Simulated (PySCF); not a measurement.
PySCF input (BP86/def2-TZVPD):

```python
from pyscf import gto, scf, dft

mol = gto.M(
    atom='''
    Na   -0.63922233   -0.48601573   -0.51518672
    O     0.71161054    0.53681843    0.57326082
    H     1.33856133    1.05162562    1.08096734
    ''',
    basis='def2-tzvpd',
    charge=-1,
    spin=1,
    verbose=4,
)

mf = dft.UKS(mol, xc='bp86').density_fit(auxbasis='def2-universal-jkfit')
mf.grids.level = 3
mf.conv_tol = 1e-9
mf.max_cycle = 100
mf.max_memory = 1500
mf.kernel()
if not mf.converged:
    mf = mf.newton()
    mf.kernel(mf.make_rdm1())
for _ in range(2):
    mo, _, stable, _ = mf.stability(return_status=True)
    if stable:
        break
    mf.kernel(mf.make_rdm1(mo, mf.mo_occ))
mf.analyze()
```

Output:

```
PySCF version 2.14.0

[INPUT] verbose = 4
[INPUT] num. atoms = 3
[INPUT] num. electrons = 21
[INPUT] charge = -1
[INPUT] spin (= nelec alpha-beta = 2S) = 1
[INPUT] symmetry False subgroup None
[INPUT] Mole.unit = angstrom
[INPUT] Symbol           X                Y                Z      unit          X                Y                Z       unit  Magmom
[INPUT]  1 Na    -0.639222330000  -0.486015730000  -0.515186720000 AA   -1.207955136406  -0.918436621931  -0.973561803813 Bohr   0.0
[INPUT]  2 O      0.711610540000   0.536818430000   0.573260820000 AA    1.344749027954   1.014439811319   1.083305947744 Bohr   0.0
[INPUT]  3 H      1.338561330000   1.051625620000   1.080967340000 AA    2.529514314634   1.987284407376   2.042732222200 Bohr   0.0

nuclear repulsion = 29.5066948942675
number of shells = 32
number of NR pGTOs = 122
number of NR cGTOs = 84
basis = def2-tzvpd
ecp = {}

******** <class 'pyscf.df.df_jk.DFUKS'> ********
method = DFUKS
initial guess = minao
damping factor = 0
level_shift factor = 0
DIIS = <class 'pyscf.scf.diis.CDIIS'>
diis_start_cycle = 1
diis_space = 8
diis_damp = 0
SCF conv_tol = 1e-09
SCF conv_tol_grad = None
SCF max_cycles = 100
direct_scf = False
number electrons alpha = 11  beta = 10
XC library pyscf.dft.libxc version 7.1.2
    S. Lehtola, C. Steigemann, M. J. T. Oliveira, and M. A. L. Marques,  SoftwareX 7, 1–5 (2018)
XC functionals = bp86
    A. D. Becke,  Phys. Rev. A 38, 3098 (1988)
    J. P. Perdew,  Phys. Rev. B 33, 8822 (1986)
    J. P. Perdew,  Phys. Rev. B 34, 7406–7406 (1986)
radial grids:
    Treutler-Ahlrichs [JCP 102, 346 (1995); DOI:10.1063/1.469408] (M4) radial grids

becke partition: Becke, JCP 88, 2547 (1988); DOI:10.1063/1.454033
pruning grids: <function nwchem_prune>
grids dens level: 3
symmetrized grids: False
atomic radii adjust function: <function treutler_atomic_radii_adjust>
small_rho_cutoff = 0
Set gradient conv threshold to 3.16228e-05
tot grids = 41992
init E= -238.056338944153
  alpha nocc = 11  HOMO = -0.0928012558163189  LUMO = -0.0302211915068774
  beta  nocc = 10  HOMO = -0.408091240727125  LUMO = -0.0928012558163047

WARN: HOMO -0.0928012558163189 >= LUMO -0.0928012558163047

cycle= 1 E= -237.893259257832  delta_E= 0.163  |g|= 0.826  |ddm|= 0.993
  alpha nocc = 11  HOMO = 0.0939877086791217  LUMO = 0.143587467370512
[...]
  beta  nocc = 10  HOMO = -0.0154759333914114  LUMO = 0.06789582749831
  HOMO = 0.0405042309392  LUMO = 0.0678958274983  gap/eV = 0.74536
Extra cycle  E= -238.193229611106  delta_E= 1.3e-11  |g|= 6.3e-06  |ddm|= 4.23e-05
converged SCF energy = -238.193229611106  <S^2> = 0.75015682  2S+1 = 2.0001568
uhf_internal: lowest eigs of H = [0.05173912 0.05237449 0.05557613]
<class 'pyscf.df.df_jk.DFUKS'> wavefunction is stable in the internal stability analysis
**** SCF Summaries ****
Total Energy =                        -238.193229611106460
Nuclear Repulsion Energy =              29.506694894267465
One-electron Energy =                 -395.448587732515421
Two-electron Energy =                  127.748663227141520
Two-electron Coulomb Energy =          151.301904108746555
DFT Exchange-Correlation Energy =      -23.553240881605042
HOMO-LUMO gap [eV] =                     0.745363307672879
**** MO energy ****
                             alpha | beta                alpha | beta
MO #1   energy= -37.7914016013221  | -37.7910728554349  occ= 1 | 1
MO #2   energy= -18.5043798151022  | -18.504273688982   occ= 1 | 1
MO #3   energy= -1.88833418786693  | -1.88756815458488  occ= 1 | 1
MO #4   energy= -0.866119319265124 | -0.865219469697994 occ= 1 | 1
MO #5   energy= -0.866117958634808 | -0.865218133977246 occ= 1 | 1
MO #6   energy= -0.863197736421648 | -0.862019428234933 occ= 1 | 1
MO #7   energy= -0.614461579700325 | -0.61437077353505  occ= 1 | 1
MO #8   energy= -0.162617143828648 | -0.162094569111339 occ= 1 | 1
MO #9   energy= -0.0156006619257504 | -0.0154858739668293 occ= 1 | 1
MO #10  energy= -0.0155884093100018 | -0.0154759333914114 occ= 1 | 1
MO #11  energy= 0.0405042309392429 | 0.06789582749831   occ= 1 | 0
MO #12  energy= 0.0767035183348833 | 0.0818843509095662 occ= 0 | 0
MO #13  energy= 0.0767174171343916 | 0.0818913192245365 occ= 0 | 0
MO #14  energy= 0.0792325951562023 | 0.0831685100681737 occ= 0 | 0
MO #15  energy= 0.124006036808225  | 0.142076022906503  occ= 0 | 0
MO #16  energy= 0.124015210046621  | 0.142079430951835  occ= 0 | 0
MO #17  energy= 0.127683207728219  | 0.142201470233432  occ= 0 | 0
MO #18  energy= 0.145113161829992  | 0.159494680687606  occ= 0 | 0
MO #19  energy= 0.173983230284898  | 0.179379039817416  occ= 0 | 0
MO #20  energy= 0.223766550416144  | 0.224566015315754  occ= 0 | 0
MO #21  energy= 0.223816070731498  | 0.224610599965412  occ= 0 | 0
MO #22  energy= 0.291201255313096  | 0.302739656383788  occ= 0 | 0
MO #23  energy= 0.296321793091199  | 0.312726289634388  occ= 0 | 0
MO #24  energy= 0.296353775561213  | 0.31275593790915   occ= 0 | 0
MO #25  energy= 0.320791215998773  | 0.333062746821168  occ= 0 | 0
MO #26  energy= 0.320791397741525  | 0.337626799812151  occ= 0 | 0
MO #27  energy= 0.326479758697353  | 0.337626879125121  occ= 0 | 0
MO #28  energy= 0.341012904837522  | 0.353031913558875  occ= 0 | 0
MO #29  energy= 0.341242458243942  | 0.353127470293381  occ= 0 | 0
MO #30  energy= 0.358302006989002  | 0.370358625614043  occ= 0 | 0
MO #31  energy= 0.456370795743781  | 0.464660737618819  occ= 0 | 0
MO #32  energy= 0.456527312647838  | 0.464806765517638  occ= 0 | 0
MO #33  energy= 0.464022945313963  | 0.477942319520296  occ= 0 | 0
MO #34  energy= 0.479280822357471  | 0.490555192576823  occ= 0 | 0
MO #35  energy= 0.545892809822086  | 0.549416207618962  occ= 0 | 0
MO #36  energy= 0.545892906738578  | 0.549416397551095  occ= 0 | 0
MO #37  energy= 0.603314575889698  | 0.608543603998179  occ= 0 | 0
MO #38  energy= 0.700964701375261  | 0.705517148714026  occ= 0 | 0
MO #39  energy= 0.700988441958243  | 0.705523783451603  occ= 0 | 0
MO #40  energy= 0.837154606415119  | 0.839216536624534  occ= 0 | 0
MO #41  energy= 0.838496239588666  | 0.84087555753226   occ= 0 | 0
MO #42  energy= 0.848724217993339  | 0.849753898577663  occ= 0 | 0
MO #43  energy= 0.978389394966101  | 0.984110870203352  occ= 0 | 0
MO #44  energy= 1.12265236263549   | 1.12452549149251   occ= 0 | 0
MO #45  energy= 1.16694725780615   | 1.17542187574666   occ= 0 | 0
MO #46  energy= 1.16694764188547   | 1.17542233903366   occ= 0 | 0
MO #47  energy= 1.23376603767791   | 1.24534598722547   occ= 0 | 0
MO #48  energy= 1.23388934285066   | 1.24551559949561   occ= 0 | 0
MO #49  energy= 1.25868878801482   | 1.26690278143238   occ= 0 | 0
MO #50  energy= 1.35837153834266   | 1.36174156808154   occ= 0 | 0
MO #51  energy= 1.35866367109731   | 1.36203903472336   occ= 0 | 0
MO #52  energy= 1.45839517235952   | 1.46491939557495   occ= 0 | 0
MO #53  energy= 1.83054045374446   | 1.83140758450507   occ= 0 | 0
MO #54  energy= 1.83073300083166   | 1.83159759357112   occ= 0 | 0
MO #55  energy= 1.88475337712669   | 1.8848814524582    occ= 0 | 0
MO #56  energy= 1.88475668193377   | 1.88488478054729   occ= 0 | 0
MO #57  energy= 2.02673035842228   | 2.02815127312595   occ= 0 | 0
MO #58  energy= 2.2906573862473    | 2.29114282965733   occ= 0 | 0
MO #59  energy= 2.29130215541189   | 2.29179526542746   occ= 0 | 0
MO #60  energy= 2.74521556151876   | 2.74585192059351   occ= 0 | 0
MO #61  energy= 2.92089024096045   | 2.9212754426036    occ= 0 | 0
MO #62  energy= 2.92102961271935   | 2.9214172185637    occ= 0 | 0
MO #63  energy= 2.99290662107357   | 2.99380754287438   occ= 0 | 0
MO #64  energy= 3.19877555149235   | 3.19923170533639   occ= 0 | 0
MO #65  energy= 4.01741129767171   | 4.01795164207571   occ= 0 | 0
MO #66  energy= 4.41038743642005   | 4.41192829103903   occ= 0 | 0
MO #67  energy= 5.24990538926252   | 5.24998035066243   occ= 0 | 0
MO #68  energy= 5.2499178293549    | 5.24999287271711   occ= 0 | 0
MO #69  energy= 5.28853300093033   | 5.28853827278308   occ= 0 | 0
MO #70  energy= 5.28864195514434   | 5.28864725673562   occ= 0 | 0
MO #71  energy= 5.55950847924196   | 5.55971356901799   occ= 0 | 0
MO #72  energy= 5.55955548738541   | 5.55976226830134   occ= 0 | 0
MO #73  energy= 5.73016843286828   | 5.73138457556075   occ= 0 | 0
MO #74  energy= 5.73016870694813   | 5.73138485779695   occ= 0 | 0
MO #75  energy= 5.79431659433238   | 5.79570031226838   occ= 0 | 0
MO #76  energy= 5.79494378887491   | 5.79632217469553   occ= 0 | 0
MO #77  energy= 5.81957099888513   | 5.82105705432589   occ= 0 | 0
MO #78  energy= 6.48234848348425   | 6.48274875733393   occ= 0 | 0
MO #79  energy= 6.49404846900703   | 6.49417087525568   occ= 0 | 0
MO #80  energy= 6.49435225049448   | 6.49447481639489   occ= 0 | 0
MO #81  energy= 6.63219787321805   | 6.63261976746341   occ= 0 | 0
MO #82  energy= 6.63268225139735   | 6.63310839798323   occ= 0 | 0
MO #83  energy= 7.19648725385632   | 7.19708510235756   occ= 0 | 0
MO #84  energy= 43.3767082785126   | 43.3768608023443   occ= 0 | 0

To work with the spin densities directly, `use mulliken_meta_spin()` only printing them here.

 ** Mulliken spin pop alpha/beta on meta-lowdin orthogonal AOs **
 ** Mulliken Spin Density (per AO)  **
spin_pop of  0 Na 1s        0.00000
spin_pop of  0 Na 2s        0.00012
spin_pop of  0 Na 3s        0.65837
spin_pop of  0 Na 4s        0.01796
spin_pop of  0 Na 5s        0.06109
spin_pop of  0 Na 2px      -0.00003
spin_pop of  0 Na 2py      -0.00004
spin_pop of  0 Na 2pz      -0.00003
spin_pop of  0 Na 3px       0.06844
spin_pop of  0 Na 3py       0.04030
spin_pop of  0 Na 3pz       0.04494
spin_pop of  0 Na 4px       0.00323
spin_pop of  0 Na 4py       0.00187
spin_pop of  0 Na 4pz       0.00211
spin_pop of  0 Na 5px       0.00695
[...]
```
